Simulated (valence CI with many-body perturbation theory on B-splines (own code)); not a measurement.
E1 transitions of Md LXXI

Computed by relativistic CI+MBPT: three valence electrons over a frozen Dirac-Fock core [Ar] 3d10, a basis of 11 s, 11 p, 10 d, 8 f, 5 g, 2 h functions for each j, with the one-electron correlation potential Σ1 (screened to all orders), the two-electron term Σ2, the three-electron term Σ3, Breit, model QED; selected single and double excitations, second order for the rest, scaled by the run's own slope (own B-spline code, finite nucleus).

The last digits are not significant, and no measured levels were compared; by estimate large intervals hold to a few tenths of a per cent, small ones and those within an open d or f shell to about a per cent.

Lines 151 to 200 of 573 in falling wavelength, among levels below 2284.0 eV, chosen from the strongest by gf and those to the six lowest levels. Wavelengths and rates use the calculated energies. Electric multipoles are in the length gauge, E1 and E2 with the static RPA response of the core. Weak lines are less certain than strong ones. Lines between different terms over intervals too small for the method are left out, as are lines whose strength nearly cancels. The highest levels of a list are the least certain.

Levels are named by their leading jj configuration (3d3/2^4 stands for four electrons in 3d with j = 3/2), which in mixed levels can hold well under half, so a name can repeat and another be missing. Letters in brackets count levels of one name in rising energy.

```tsv
λ vac (nm)	Upper	Lower	A (s⁻¹)	log gf	Branch %
3.522	(4p1/2 4p3/2 4d5/2) J=3/2 [a]	(4p1/2 4p3/2^2) J=3/2	6.54e+11	-0.31	8.7
3.518	(4p1/2 4p3/2 4d5/2) J=5/2 [a]	(4p1/2 4p3/2^2) J=5/2	6.14e+11	-0.17	8.3
3.517	(4s 4p1/2 4d5/2) J=5/2 [a]	(4s 4p1/2 4p3/2) J=5/2	4.04e+10	-1.35	3.1
3.514	(4p1/2 4d5/2^2) J=5/2	(4p1/2 4p3/2 4d5/2) J=7/2 [b]	2.80e+11	-0.51	10.7
3.513	(4s 4d5/2 4f5/2) J=9/2 [b]	(4s 4p3/2 4f7/2) J=7/2 [a]	4.99e+11	-0.03	17.5
3.513	(4s 4d3/2 4d5/2) J=5/2 [b]	(4s 4p3/2 4d3/2) J=3/2 [b]	2.41e+11	-0.57	1.9
3.510	(4s^2 4p3/2) J=3/2	(4s 4p1/2^2) J=1/2	1.14e+09	-3.07	58.9
3.507	(4s 4d5/2 4f7/2) J=9/2 [a]	(4s 4p3/2 4f7/2) J=9/2 [a]	6.28e+11	0.06	36.0
3.505	(4p1/2 4d3/2 4d5/2) J=5/2 [a]	(4p1/2 4p3/2 4d3/2) J=3/2 [a]	2.81e+11	-0.51	14.4
3.504	(4s 4d3/2 4d5/2) J=1/2	(4s 4p3/2 4d3/2) J=1/2 [b]	9.82e+11	-0.44	6.5
3.502	(4s 4d5/2 4f5/2) J=5/2 [b]	(4s 4p3/2 4f5/2) J=5/2 [b]	3.51e+11	-0.41	13.6
3.498	(4s 4p1/2 4d5/2) J=3/2	(4s 4p1/2 4p3/2) J=1/2	9.54e+11	-0.15	48.5
3.497	(4p1/2 4d3/2 4d5/2) J=7/2 [a]	(4p1/2 4p3/2 4d3/2) J=5/2 [a]	3.51e+11	-0.29	21.9
3.496	(4s 4d5/2 4f7/2) J=5/2 [b]	(4s 4p3/2 4f7/2) J=5/2 [b]	4.25e+11	-0.33	17.9
3.495	(4s 4d5/2 4f7/2) J=13/2	(4s 4p3/2 4f7/2) J=11/2	1.19e+12	0.48	100.0
3.494	(4s 4p1/2 4d5/2) J=5/2 [b]	(4s 4p1/2 4p3/2) J=3/2 [b]	9.22e+11	0.01	74.9
3.493	(4s 4d5/2 4f5/2) J=11/2	(4s 4p3/2 4f5/2) J=9/2	1.79e+12	0.59	73.0
3.483	(4s 4d5/2 4f5/2) J=1/2 [b]	(4s 4p3/2 4f5/2) J=3/2 [b]	1.39e+12	-0.30	49.4
3.474	(4s 4d5/2 4f5/2) J=3/2 [b]	(4s 4p3/2 4f5/2) J=5/2 [b]	4.67e+11	-0.47	17.9
3.473	(4s 4d5/2^2) J=3/2	(4s 4p3/2 4d5/2) J=1/2	8.22e+11	-0.23	25.2
3.472	(4s 4d5/2 4f7/2) J=7/2 [a]	(4s 4p3/2 4f7/2) J=5/2 [a]	5.53e+11	-0.10	30.8
3.471	(4s 4p1/2 4d5/2) J=3/2	(4s 4p1/2 4p3/2) J=3/2 [b]	2.83e+11	-0.69	14.4
3.471	(4s 4d5/2 4f7/2) J=9/2 [a]	(4s 4p3/2 4f7/2) J=7/2 [a]	2.93e+11	-0.28	16.8
3.468	(4p1/2 4d3/2 4d5/2) J=5/2 [a]	(4p1/2 4p3/2 4d3/2) J=5/2 [a]	5.31e+11	-0.24	27.1
3.468	(4s 4d5/2 4f7/2) J=3/2 [a]	(4s 4p3/2 4f7/2) J=3/2	9.87e+11	-0.15	47.6
3.467	(4s 4d5/2^2) J=1/2	(4s 4p3/2 4d5/2) J=3/2 [b]	1.53e+12	-0.26	50.5
3.463	(4s 4d3/2 4d5/2) J=3/2 [b]	(4s 4p3/2 4d3/2) J=3/2 [b]	7.87e+11	-0.25	6.6
3.463	(4s 4d5/2 4f5/2) J=9/2 [a]	(4s 4p3/2 4f5/2) J=7/2 [a]	1.33e+12	0.38	57.9
3.462	(4s 4d3/2 4d5/2) J=5/2 [a]	(4s 4p3/2 4d3/2) J=5/2 [a]	3.95e+11	-0.37	4.9
3.460	(4p1/2 4d3/2 4d5/2) J=3/2 [a]	(4p1/2 4p3/2 4d3/2) J=3/2 [a]	6.97e+11	-0.30	42.2
3.457	(4s 4d5/2^2) J=9/2	(4s 4p3/2 4d5/2) J=7/2 [a]	1.45e+12	0.41	44.2
3.451	(4p1/2^2 4d5/2) J=5/2	(4p1/2^2 4p3/2) J=3/2	1.02e+12	0.04	79.8
3.450	(4p1/2 4d5/2^2) J=1/2	(4p1/2 4p3/2 4d5/2) J=1/2	6.57e+11	-0.63	26.0
3.447	(4s 4d3/2 4f5/2) J=5/2 [a]	(4s 4d3/2^2) J=5/2	2.04e+11	-0.66	1.7
3.447	(4p1/2 4d5/2^2) J=1/2	(4p1/2 4p3/2 4d5/2) J=3/2 [b]	1.70e+12	-0.22	67.5
3.447	(4p1/2 4p3/2 4d5/2) J=3/2 [b]	(4p1/2 4p3/2^2) J=1/2	1.06e+12	-0.12	13.5
3.443	(4p1/2 4p3/2 4d5/2) J=1/2	(4p1/2 4p3/2^2) J=1/2	1.36e+12	-0.32	21.3
3.443	(4s 4d5/2 4f5/2) J=7/2 [a]	(4s 4p3/2 4f5/2) J=5/2 [a]	1.27e+12	0.26	50.6
3.440	(4s 4d5/2 4f7/2) J=5/2 [b]	(4s 4p3/2 4f7/2) J=7/2 [b]	2.37e+11	-0.60	10.0
3.439	(4p1/2 4d3/2 4d5/2) J=3/2 [b]	(4p1/2 4p3/2 4d3/2) J=3/2 [b]	5.08e+11	-0.44	4.2
3.439	(4s 4d5/2 4f7/2) J=5/2 [a]	(4s 4p3/2 4f7/2) J=5/2 [a]	5.14e+11	-0.26	25.9
3.439	(4s 4p3/2 4d5/2) J=5/2 [a]	(4s 4p3/2^2) J=5/2	9.60e+11	0.01	33.4
3.437	(4p1/2 4d3/2 4d5/2) J=1/2	(4p1/2 4p3/2 4d3/2) J=1/2 [a]	1.04e+12	-0.43	69.2
3.434	(4s 4d5/2 4f7/2) J=3/2 [b]	(4s 4p3/2 4f7/2) J=5/2 [b]	1.01e+12	-0.15	43.2
3.433	(4s 4p3/2 4d5/2) J=1/2	(4s 4p3/2^2) J=1/2	1.46e+12	-0.29	69.8
3.430	(4s 4d5/2 4f5/2) J=9/2 [a]	(4s 4d3/2 4d5/2) J=7/2 [b]	2.85e+11	-0.30	12.4
3.428	(4s 4p1/2 4f5/2) J=5/2 [b]	(4s 4p1/2 4d3/2) J=3/2 [b]	6.00e+11	-0.20	62.1
3.420	(4s 4d5/2 4f7/2) J=9/2 [b]	(4s 4p3/2 4f7/2) J=9/2 [b]	3.26e+11	-0.24	13.2
3.418	(4s 4d5/2 4f5/2) J=5/2 [a]	(4s 4p3/2 4f5/2) J=3/2 [a]	7.43e+11	-0.11	29.4
3.412	(4s 4d5/2 4f7/2) J=9/2 [b]	(4s 4p3/2 4f7/2) J=7/2 [b]	3.18e+11	-0.26	12.9
```

Run time: the run behind this took 3 min on one thread of Arm Neoverse N1. The host was shared, so the time is rough.
